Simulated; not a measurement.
Species: Ra3+. Configuration: [Hg] 6p5 (the NIST ground configuration).

All-electron calculation, Dirac Kohn-Sham, PW91, spin-unpolarised, spherical densities, point nucleus; open shells fill j = l - 1/2 first. Program: a radial shooting solver on a logarithmic mesh with Libxc functionals.

Energy parts (hartree):
part                       energy
total                 -25050.6534
kinetic                30051.8874
electron-nucleus      -64034.5092
Hartree                 9375.1315
exchange-correlation    -443.1632

Orbitals (lengths in bohr, moments of r in powers of bohr; r(max) is where P^2 peaks; r(90%) holds 90 % of the orbital's charge):
| orbital | occ. | eigenvalue (hartree) | r(max) | r(90%) | small-component weight |
|---|---|---|---|---|---|
| 1s1/2 | 2 | -3823.964 | 0.008768 | 0.0268 | 1.15e-01 |
| 2s1/2 | 2 | -702.7373 | 0.05186 | 0.0953 | 2.69e-02 |
| 2p1/2 | 2 | -676.5404 | 0.03742 | 0.0829 | 2.70e-02 |
| 2p3/2 | 4 | -563.4469 | 0.04585 | 0.0957 | 2.32e-02 |
| 3s1/2 | 2 | -174.9465 | 0.1461 | 0.232 | 9.16e-03 |
| 3p1/2 | 2 | -163.0873 | 0.1356 | 0.224 | 9.11e-03 |
| 3p3/2 | 4 | -137.3428 | 0.1525 | 0.248 | 8.00e-03 |
| 3d3/2 | 4 | -118.3106 | 0.1177 | 0.223 | 7.89e-03 |
| 3d5/2 | 6 | -112.9751 | 0.1222 | 0.229 | 7.60e-03 |
| 4s1/2 | 2 | -43.58377 | 0.3263 | 0.492 | 3.26e-03 |
| 4p1/2 | 2 | -38.32266 | 0.3229 | 0.497 | 3.16e-03 |
| 4p3/2 | 4 | -31.76770 | 0.3561 | 0.547 | 2.73e-03 |
| 4d3/2 | 4 | -23.31532 | 0.3450 | 0.561 | 2.52e-03 |
| 4d5/2 | 6 | -22.09847 | 0.3547 | 0.576 | 2.42e-03 |
| 4f5/2 | 6 | -11.03473 | 0.3059 | 0.602 | 2.07e-03 |
| 4f7/2 | 8 | -10.73217 | 0.3102 | 0.610 | 2.03e-03 |
| 5s1/2 | 2 | -9.76290 | 0.6895 | 1.04 | 9.85e-04 |
| 5p1/2 | 2 | -7.80804 | 0.7140 | 1.10 | 8.94e-04 |
| 5p3/2 | 4 | -6.36808 | 0.7866 | 1.21 | 7.54e-04 |
| 5d3/2 | 4 | -3.53706 | 0.8674 | 1.43 | 5.69e-04 |
| 5d5/2 | 6 | -3.33221 | 0.8925 | 1.48 | 5.38e-04 |
| 5f5/2 | 0 | -0.68093 | 1.352 | 3.10 | 1.69e-04 |
| 5f7/2 | 0 | -0.66693 | 1.384 | 3.17 | 1.61e-04 |
| 6s1/2 | 2 | -2.13264 | 1.511 | 2.34 | 2.26e-04 |
| 6p1/2 | 2 | -1.59840 | 1.667 | 2.65 | 1.79e-04 |
| 6p3/2 | 3 | -1.36919 | 1.856 | 2.95 | 1.45e-04 |
| 7s1/2 | 0 | -0.72855 | 3.421 | 4.99 | 5.60e-05 |

The highest occupied level is 6p3/2 at -37.257 eV. For comparison, the ionisation energy in NIST's Atomic Spectra Database is 41 eV (theoretical). In exact Kohn-Sham theory the highest level is minus the ionisation energy, but local and semilocal functionals leave it too shallow, through self-interaction and a potential that decays too fast; potentials with the right tail come closer. The density falls to 0.001 e/bohr^3 at r = 3.73 bohr.

Beside tabulated values, note that spin-unpolarised runs miss the spin-polarisation part of the exchange energy of open shells.

The calculation behind this took 0.28 s of wall time on one thread (processor not recorded).
